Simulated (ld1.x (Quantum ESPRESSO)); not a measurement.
**arsenic (As): PAW pseudisation with PBEsol, scalar-relativistic reference atom.**

The input file (ld1.x (Quantum ESPRESSO) 7.5):

```
&input
   title='As', zed=33., rel=1, dft='PBESOL', iswitch=3,
   config='[Ar] 3d10 4s1.5 4p3.5 4f-2',
   nld=4, rlderiv=2.35, eminld=-5.0, emaxld=5.0, deld=0.02
 /
 &inputp
   pseudotype=3, lpaw=.true., tm=.true., lloc=-1, rcloc=1.00,
   nlcc=.true., new_core_ps=.true.,
   which_augfun='PSQ', rmatch_augfun_nc=.true.,
   file_pseudopw='As.UPF', file_wfcaegen='ae.wfc', file_wfcncgen='nc.wfc', file_beta='beta', file_chi='chi', file_wfcusgen='us.wfc'
 /
8
4S  1  0   1.50   0.00  1.45  1.70  0.0
4S  1  0   0.00   3.20  1.45  1.70  0.0
4P  2  1   3.50   0.00  1.75  2.15  0.0
4P  2  1   0.00   1.35  1.75  2.15  0.0
3D  3  2  10.00   0.00  1.00  1.30  0.0
3D  3  2   0.00  -2.70  1.00  1.30  0.0
4F  4  3  -2.00   0.35  1.60  2.05  0.0
4F  4  3  -2.00   1.45  1.60  2.05  0.0
 &test
   configts(1)='3d10 4s1.5 4p3.5'
 /
```

Command:

```bash
ld1.x < As.in > As.out
```

Resulting log (shortened: banner, matrices, multipoles, cross overlaps and the repeated all-electron block are left out):

```
Program LD1 v.7.5
     --------------------------- All-electron run ----------------------------

     As
     scalar relativistic calculation

     atomic number is 33.00
     dft =PBESOL   lsd =0 sic =0 latt =0  beta=0.20 tr2=1.0E-14
     Exchange-correlation= PBESOL
                           (   1   4  10   8   0   0   0)
     mesh =1209 r(mesh) =  99.83237 a.u. xmin = -7.00 dx = 0.01250
     1 Ry =  13.60569312 eV, c = 137.03599908

     n l     nl                  e(Ry)          e(Ha)          e(eV)
     1 0     1S 1( 2.00)      -860.7371      -430.3685    -11710.9245
     2 0     2S 1( 2.00)      -109.2488       -54.6244     -1486.4053
     2 1     2P 1( 6.00)       -95.8304       -47.9152     -1303.8385
     3 0     3S 1( 2.00)       -14.0213        -7.0106      -190.7692
     3 1     3P 1( 6.00)        -9.8728        -4.9364      -134.3263
     3 2     3D 1(10.00)        -3.0488        -1.5244       -41.4810
     4 0     4S 1( 1.50)        -1.0989        -0.5495       -14.9517
     4 1     4P 1( 3.50)        -0.4061        -0.2031        -5.5253

     final scf error:  7.1E-15 reached in  35 iterations

     Etot =   -4518.070979 Ry,   -2259.035490 Ha,  -61471.487253 eV

     Ekin =    4604.609313 Ry,    2302.304657 Ha,   62648.901266 eV
     Encl =  -10892.168823 Ry,   -5446.084411 Ha, -148195.506445 eV
     Eh   =    1933.392045 Ry,     966.696022 Ha,   26305.138849 eV
     Exc  =    -163.903515 Ry,     -81.951757 Ha,   -2230.020924 eV

     normalization and overlap integrals

     s(1S/1S) =  1.000000  <r> =   0.0455  <r2> =    0.0028  r(max) =   0.0299
     s(2S/2S) =  1.000000  <r> =   0.2029  <r2> =    0.0485  r(max) =   0.1701
     s(2P/2P) =  1.000000  <r> =   0.1773  <r2> =    0.0385  r(max) =   0.1358
     s(3S/3S) =  1.000000  <r> =   0.5987  <r2> =    0.4132  r(max) =   0.5239
     s(3P/3P) =  1.000000  <r> =   0.6175  <r2> =    0.4481  r(max) =   0.5239
     s(3D/3D) =  1.000000  <r> =   0.6778  <r2> =    0.5810  r(max) =   0.4740
     s(4S/4S) =  1.000000  <r> =   1.9268  <r2> =    4.2776  r(max) =   1.6136
     s(4P/4P) =  1.000000  <r> =   2.5103  <r2> =    7.4630  r(max) =   1.9709

     ------------------------ End of All-electron run ------------------------

     --------------------- Generating PAW atomic setup --------------------

      Generating local potential from pseudized AE potential:
      Matching radius rcloc =   1.0000

      Local pseudo, rcloc= 1.003 Estimated cut-off energy=    24.41 Ry

      Computing core charge for nlcc:

       r > 0.28 : true rho core
      Core charge pseudized with two Bessel functions
      Integrated core pseudo-charge :  15.13
      Wfc-us  4S rcutus= 1.696  Estimated cut-off energy=    15.72 Ry
      Wfc-us  4S rcutus= 1.696  Estimated cut-off energy=    25.62 Ry
      Wfc-us  4P rcutus= 2.124  Estimated cut-off energy=    16.80 Ry
      Wfc-us  4P rcutus= 2.124  Estimated cut-off energy=    22.01 Ry
      Wfc-us  3D rcutus= 1.289  Estimated cut-off energy=    72.11 Ry
      Wfc-us  3D rcutus= 1.289  Estimated cut-off energy=    79.10 Ry
      Wfc-us  4F rcutus= 2.072  Estimated cut-off energy=    32.60 Ry
      Wfc-us  4F rcutus= 2.072  Estimated cut-off energy=    33.51 Ry

     Required augmentation: PSQ   radius:    2.150000

     Q pseudized with Bessel functions
     Expected ecutrho=     471.3635 due to l1=  2   l2=  3

     Estimated PAW energy = -352.907225 Ryd

     ------------------- End of pseudopotential generation -------------------

     Computing logarithmic derivative in   2.36260
     Computing logarithmic derivative in   2.36260
     Computing the partial wave expansion
     R is outside the sphere for l=    0 j= 0.00
     R is outside the sphere for l=    0 j= 0.00
     R is outside the sphere for l=    1 j= 0.00
     R is outside the sphere for l=    1 j= 0.00
     R is outside the sphere for l=    2 j= 0.00
     R is outside the sphere for l=    2 j= 0.00
     R is outside the sphere for l=    3 j= 0.00
     R is outside the sphere for l=    3 j= 0.00

     ---------------------- Testing the pseudopotential ----------------------

     As
     scalar relativistic calculation

     atomic number is 33.00   valence charge is 15.00
     dft = SLA  PW   PSX  PSC   lsd =0 sic =0 latt =0  beta=0.20 tr2=1.0E-14
     mesh =1209 r(mesh) =  99.83237 xmin = -7.00 dx = 0.01250

     n l     nl             e AE (Ry)        e PS (Ry)    De AE-PS (Ry)
     3 2     3D   1(10.00)       -3.04879       -3.04881        0.00001
     1 0     4S   1( 1.50)       -1.09893       -1.09894        0.00001
     2 1     4P   1( 3.50)       -0.40610       -0.40611        0.00000

     eps = 9.0E-15  iter =  4

     Etot =   -4518.070979 Ry,   -2259.035490 Ha,  -61471.487253 eV
     Etotps =  -352.907264 Ry,    -176.453632 Ha,   -4801.547932 eV

     Ekin =     363.093750 Ry,     181.546875 Ha,    4940.142137 eV
     Encl =    -749.768171 Ry,    -374.884086 Ha,  -10201.115654 eV
     Ehrt =     197.670654 Ry,      98.835327 Ha,    2689.446256 eV
     Ecxc =    -163.903496 Ry,     -81.951748 Ha,   -2230.020671 eV
     (Ecc =     -69.483766 Ry,     -34.741883 Ha,    -945.374797 eV)

     ---------------------- End of pseudopotential test ----------------------
```

Note: ghost state, extra bound levels that the all-electron valence spectrum of the same l lacks: s at -69.7 eV (f not tested). A true bound ghost makes a file unfit for plane-wave use. Its overlap operator is not positive definite in a basis up to 400 Ry (lowest eigenvalue f -9.53), so the file is unfit for use: the generalised eigenproblem breaks down once the basis is large enough, and its test numbers describe a broken file.

Generation and configuration tests took about 4.2 s on one core of a shared server CPU.

Transferability test of the new file with ld1.x, input:

```
&input
   title='As', zed=33., rel=1, dft='PBESOL', iswitch=2,
   config='[Ar] 3d10 4s1.5 4p3.5 4f-2'
 /
 &test
   file_pseudo='As.UPF', nconf=8,
   configts(1)='3d10 4s1.5 4p3.5',
   configts(2)='3d10 4s2 4p3',
   configts(3)='3d10 4s2 4p2',
   configts(4)='3d10 4s2 4p1',
   configts(5)='3d10 4s1 4p0',
   configts(6)='3d9 4s2 4p4',
   configts(7)='3d10 4s0 4p5',
   configts(8)='3d10 4s2 4p2.5'
 /
```

```bash
ld1.x < As.test.in > As.test.out
```

Pseudopotential blocks of its output, shortened (energy terms left out; the distinct warnings before each block abridged to one line each):

```
     ---------------------- Testing the pseudopotential ----------------------

     n l     nl             e AE (Ry)        e PS (Ry)    De AE-PS (Ry)
     3 2     3D   1(10.00)       -3.04879       -3.04881        0.00001
     1 0     4S   1( 1.50)       -1.09893       -1.09894        0.00001
     2 1     4P   1( 3.50)       -0.40610       -0.40611        0.00000

     eps = 9.0E-15  iter =  4

     Etot =   -4518.070979 Ry,   -2259.035490 Ha,  -61471.487253 eV
     Etotps =  -352.907264 Ry,    -176.453632 Ha,   -4801.547932 eV

     ---------------------- End of pseudopotential test ----------------------

          ---------------------- Testing the pseudopotential ----------------------

     n l     nl             e AE (Ry)        e PS (Ry)    De AE-PS (Ry)
     3 2     3D   1(10.00)       -2.98719       -2.98714       -0.00005
     1 0     4S   1( 2.00)       -1.06594       -1.06592       -0.00002
     2 1     4P   1( 3.00)       -0.38192       -0.38192       -0.00000

     eps = 2.3E-15  iter =  9

     Etot =   -4518.415180 Ry,   -2259.207590 Ha,  -61476.170341 eV
     Etotps =  -353.251491 Ry,    -176.625745 Ha,   -4806.231378 eV
     dEtot_ae =      -0.344201 Ry
     dEtot_ps =      -0.344227 Ry,   Delta E=       0.000026 Ry

     ---------------------- End of pseudopotential test ----------------------

          ---------------------- Testing the pseudopotential ----------------------

     n l     nl             e AE (Ry)        e PS (Ry)    De AE-PS (Ry)
     3 2     3D   1(10.00)       -3.70484       -3.70490        0.00006
     1 0     4S   1( 2.00)       -1.71853       -1.71853       -0.00000
     2 1     4P   1( 2.00)       -0.98166       -0.98166       -0.00000

     eps = 1.2E-15  iter =  9

     Etot =   -4517.742078 Ry,   -2258.871039 Ha,  -61467.012316 eV
     Etotps =  -352.578300 Ry,    -176.289150 Ha,   -4797.072147 eV
     dEtot_ae =       0.328902 Ry
     dEtot_ps =       0.328964 Ry,   Delta E=      -0.000062 Ry

     ---------------------- End of pseudopotential test ----------------------

          ---------------------- Testing the pseudopotential ----------------------

     n l     nl             e AE (Ry)        e PS (Ry)    De AE-PS (Ry)
     3 2     3D   1(10.00)       -4.55372       -4.55420        0.00048
     1 0     4S   1( 2.00)       -2.46148       -2.46158        0.00010
     2 1     4P   1( 1.00)       -1.66813       -1.66820        0.00007

     eps = 4.9E-16  iter = 10

     Etot =   -4516.423421 Ry,   -2258.211711 Ha,  -61449.071082 eV
     Etotps =  -351.259423 Ry,    -175.629712 Ha,   -4779.127921 eV
     dEtot_ae =       1.647558 Ry
     dEtot_ps =       1.647840 Ry,   Delta E=      -0.000282 Ry

     ---------------------- End of pseudopotential test ----------------------

          ---------------------- Testing the pseudopotential ----------------------

     n l     nl             e AE (Ry)        e PS (Ry)    De AE-PS (Ry)
     3 2     3D   1(10.00)       -6.65992       -6.66693        0.00701  !
     1 0     4S   1( 1.00)       -4.18019       -4.18160        0.00142
     2 1     4P   1( 0.00)       -3.26429       -3.26553        0.00124

     eps = 4.6E-15  iter =  9

     Etot =   -4510.664663 Ry,   -2255.332331 Ha,  -61370.719183 eV
     Etotps =  -345.498896 Ry,    -172.749448 Ha,   -4700.751952 eV
     dEtot_ae =       7.406317 Ry
     dEtot_ps =       7.408368 Ry,   Delta E=      -0.002051 Ry

     ---------------------- End of pseudopotential test ----------------------

          Warning: n=3, l=2 expected 0 nodes, found 1
     ---------------------- Testing the pseudopotential ----------------------

     n l     nl             e AE (Ry)        e PS (Ry)    De AE-PS (Ry)
     3 2     3D   1( 9.00)       -3.77197       -3.80750        0.03553  !
     1 0     4S   1( 2.00)       -1.23146       -1.22731       -0.00415
     2 1     4P   1( 4.00)       -0.47492       -0.47620        0.00128

     eps = 9.7E-15  iter = 12

     Etot =   -4515.468225 Ry,   -2257.734112 Ha,  -61436.074973 eV
     Etotps =  -350.283660 Ry,    -175.141830 Ha,   -4765.851985 eV
     dEtot_ae =       2.602755 Ry
     dEtot_ps =       2.623604 Ry,   Delta E=      -0.020849 Ry

     ---------------------- End of pseudopotential test ----------------------

          ---------------------- Testing the pseudopotential ----------------------

     n l     nl             e AE (Ry)        e PS (Ry)    De AE-PS (Ry)
     3 2     3D   1(10.00)       -3.22326       -3.22320       -0.00006
     1 0     4S   1( 0.00)       -1.18971       -1.18976        0.00004
     2 1     4P   1( 5.00)       -0.47281       -0.47284        0.00002

     eps = 7.5E-15  iter = 12

     Etot =   -4517.013348 Ry,   -2258.506674 Ha,  -61457.097448 eV
     Etotps =  -351.849540 Ry,    -175.924770 Ha,   -4787.156865 eV
     dEtot_ae =       1.057631 Ry
     dEtot_ps =       1.057724 Ry,   Delta E=      -0.000093 Ry

     ---------------------- End of pseudopotential test ----------------------

          ---------------------- Testing the pseudopotential ----------------------

     n l     nl             e AE (Ry)        e PS (Ry)    De AE-PS (Ry)
     3 2     3D   1(10.00)       -3.32728       -3.32726       -0.00002
     1 0     4S   1( 2.00)       -1.37868       -1.37866       -0.00001
     2 1     4P   1( 2.50)       -0.66891       -0.66891       -0.00001

     eps = 6.9E-16  iter =  8

     Etot =   -4518.153698 Ry,   -2259.076849 Ha,  -61472.612699 eV
     Etotps =  -352.989972 Ry,    -176.494986 Ha,   -4802.673234 eV
     dEtot_ae =      -0.082719 Ry
     dEtot_ps =      -0.082708 Ry,   Delta E=      -0.000011 Ry

     ---------------------- End of pseudopotential test ----------------------
```
